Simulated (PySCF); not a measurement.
TDDFT excited states: C5H7O3PSi

C5H7O3PSi.
InChI=1S/C5H7O3PSi/c1-7-4(6)5-8-3(10)2-9-5/h2H,1,10H3

Method: TDDFT CAM-B3LYP/def2-SVPD, vertical, gas phase, core orbitals frozen in the response in PySCF 2.14.0, density-fitted response routines. Isolated species at its PBE0-D3(BJ)/def2-SVP geometry (one conformer only). Torsions of this conformer, `[CH3:1][O:2][C:3](=[O:4])[c:5]1[o:6][c:7]([SiH3:8])[cH:9][p:10]1`: C1–O2–C3–O4 1°, O2–C3–C5–O6 -179°.

Task: List the vertical singlet excitations with oscillator strengths and describe the spectrum.

Result: 

```json
{"state": "S1", "E (eV)": "4.68", "E (hartree)": "0.1718", "f": "0.270", "main configurations (H = HOMO, L = LUMO)": "H→L (96%)"}
{"state": "S2", "E (eV)": "4.90", "E (hartree)": "0.1800", "f": "0.0005", "main configurations (H = HOMO, L = LUMO)": "H-2→L (90%)"}
{"state": "S3", "E (eV)": "5.31", "E (hartree)": "0.1952", "f": "0.013", "main configurations (H = HOMO, L = LUMO)": "H-3→L (94%)"}
{"state": "S4", "E (eV)": "5.48", "E (hartree)": "0.2015", "f": "0.023", "main configurations (H = HOMO, L = LUMO)": "H-1→L (80%), H→L+1 (16%)"}
{"state": "S5", "E (eV)": "6.33", "E (hartree)": "0.2326", "f": "0.259", "main configurations (H = HOMO, L = LUMO)": "H→L+1 (70%), H-1→L (15%), H-4→L (9%)"}
{"state": "S6", "E (eV)": "6.61", "E (hartree)": "0.2430", "f": "0.164", "main configurations (H = HOMO, L = LUMO)": "H-4→L (87%)"}
{"state": "S7", "E (eV)": "6.67", "E (hartree)": "0.2451", "f": "0.0014", "main configurations (H = HOMO, L = LUMO)": "H-5→L (61%), H→L+2 (9%), H→L+5 (8%)"}
{"state": "S8", "E (eV)": "6.75", "E (hartree)": "0.2480", "f": "0.0085", "main configurations (H = HOMO, L = LUMO)": "H→L+2 (72%), H-5→L (11%)"}
{"state": "S9", "E (eV)": "6.80", "E (hartree)": "0.2498", "f": "0.0006", "main configurations (H = HOMO, L = LUMO)": "H→L+5 (35%), H→L+3 (31%), H-5→L (11%)"}
{"state": "S10", "E (eV)": "7.05", "E (hartree)": "0.2589", "f": "0.0020", "main configurations (H = HOMO, L = LUMO)": "H-3→L+1 (77%), H-2→L+1 (10%)"}
```

Triplets, Tamm–Dancoff:

| state | E (eV) | λ (nm) | main configurations (H = HOMO, L = LUMO) |
| --- | --- | --- | --- |
| T1 | 2.82 | 439.8 | H→L (93%) |
| T2 | 4.37 | 283.5 | H-1→L (70%), H→L+1 (16%), H-1→L+1 (8%) |
| T3 | 4.42 | 280.3 | H-2→L (60%), H-3→L (30%) |
| T4 | 4.61 | 269.1 | H-3→L (58%), H-2→L (29%) |

The lowest singlet comes at 265 nm (451 kJ/mol) in the ultraviolet; it is strong; its leading configuration is HOMO→LUMO (96%). The lowest level is also the most intense of those listed (f = 0.270). Löwdin shares by element: HOMO carbon 46% or more, phosphorus 22%, oxygen 8% or more (atoms not listed hold the other 24%); LUMO carbon 30% or more, phosphorus 27%, oxygen 11% or more (atoms not listed hold the other 33%). Of the 10 states listed, 5 reach f = 0.01 and 1 stays under 0.0005. The listed states span 2.37 eV, and the widest gap between neighbours is 0.85 eV (S4 to S5). Weighted by f, the mean energy of these states is 5.75 eV. All these states lie below the vertical ionisation energy of 9.03 eV (ΔSCF). Only the lowest 10 singlets were computed, as vertical energies without vibronic structure.

Timing: the TDDFT CAM-B3LYP/def2-SVPD run behind this (17 atoms in its input) took 5.1 min of wall time on one thread of AMD EPYC 7R43, with a peak memory of 1.3 GiB. The host was shared with other jobs, which can slow a run.
